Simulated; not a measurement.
Reactions of `[F][In]([O][SiH3])[O][SiH3]`.

Calculated with an electronic-structure code (gas phase, PBE0-D4/def2-TZVP geometries, no zero-point term in ΔE). CCSD(T)/CBS is the MP2 limit (def2-TZVPP, def2-QZVPP) plus CCSD(T) − MP2 in def2-TZVPP, frozen cores. def2 core potentials past Kr. For Cd, Ga, In outer-core shells are correlated without core-valence functions, which leaves a few kJ/mol of doubt a bond. Scalar relativity is left out up to krypton. One conformer a species, not always the lowest.

Task: Order these by ΔE at CCSD(T)/CBS, lowest first. (An estimate is asked.)
A. `[F][In]([O][SiH3])[O][SiH3]` + `[OH][Ga]([F])[F]` → `[F][In]([F])[O][SiH3]` + `[OH][Ga]([F])[O][SiH3]`
B. `[F][In]([O][SiH3])[O][SiH3]` + `[OH][Cd][SH]` → `[SiH3][O][In]([SH])[O][SiH3]` + `[OH][Cd][F]`
C. `[F][In]([O][SiH3])[O][SiH3]` + `FC1(F)C=CC1` → `[SiH3][O][InH][O][SiH3]` + `FC1=CCC1(F)F`
D. `[F][In]([O][SiH3])[O][SiH3]` + `F[CH2][AlH][O][SiH3]` → `[SiH3][O][In]([O][SiH3])[O][SiH3]` + `F[CH2][AlH][F]`

Result: D (-17.4 kJ/mol), A (-0.7 kJ/mol), B (+11.2 kJ/mol), C (+114.0 kJ/mol).

Largest T1 diagnostic: 0.017, for `[OH][Cd][F]`.

Wall times of runs on species here: PBE0-D4/def2-TZVP vibrational analysis (10 runs), 15 s to 8 min each. They ran on 2 to 4 threads of various AMD EPYC, Arm Neoverse and Intel Xeon processors (where recorded), plus one NVIDIA H100 GPU for 2 of the runs. Some shared hosts and GPUs; development build.
